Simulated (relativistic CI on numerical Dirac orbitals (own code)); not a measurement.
Method of calculation: Dirac-Coulomb-Breit CI, separate exchange-only KLI orbitals for each configuration, model QED, unscaled Slater integrals (own radial code, finite nucleus).

CI space (outside the closed core [Kr] 4d10 4f14): 5s2 5p6 5d4, 5s2 5p6 5d3 5f, 5s2 5p5 5d5, 5s2 5p6 5d3 5g, 5s2 5p6 5d3 6s, 5s2 5p5 5d4 5f, 5s 5p6 5d5, 5s2 5p6 5d2 5f 6s, 5s2 5p6 5d3 6p, 5s2 5p5 5d4 5g, 5s 5p6 5d4 5f, 5s2 5p6 5d2 6s 6p, 5s2 5p6 5d3 6d, 5s2 5p6 5d2 5f 5g, 5s2 5p6 5d3 7s, 5s2 5p6 5d2 6s2, 5s2 5p6 5d 5f 6s2, 5s2 5p6 5d 5g 6s2, 5s2 5p5 5d2 5f 6s2, 5p6 5d6, 5p5 5d7, 5p5 5d6 5f. Double excitations out of closed p, d and f shells are left out; levels of such configurations are missing from the list, as are those of other unlisted configurations, and high levels can miss mixing partners. These lack a partner that the ground configuration has and come out too high: 5s2 5p5 5d4 5g.

At this charge energies of transitions that change n are usually good to better than 1 %, and those within a shell (Δn = 0) to a few per cent. Terms inside the open d or f shell come out 10 to 20 % too wide with unscaled integrals.

Outline of the computed level scheme of Rf XXXIII. Lowest level of each configuration: 5s2 5p6 5d4 3P_0 at 0.000 eV; 5s2 5p5 5d5 5D°_4 at 163.224 eV.

Some strong electric-dipole decays among the lowest 45 levels: 5s2 5p5 5d5 3D°_1 → 5s2 5p6 5d4 3P_0 (2.3e+11 s⁻¹); 5s2 5p5 5d5 5P°_2 → 5s2 5p6 5d4 5D_1 (1.8e+10 s⁻¹).

LS names give the leading component of a level, which can be under half, so a name can repeat, a term be missing and a line seem to break the LS rules.

Time and hardware: the run behind this took 14 s of wall time on one thread of Arm Neoverse V2. The host was shared with other jobs.
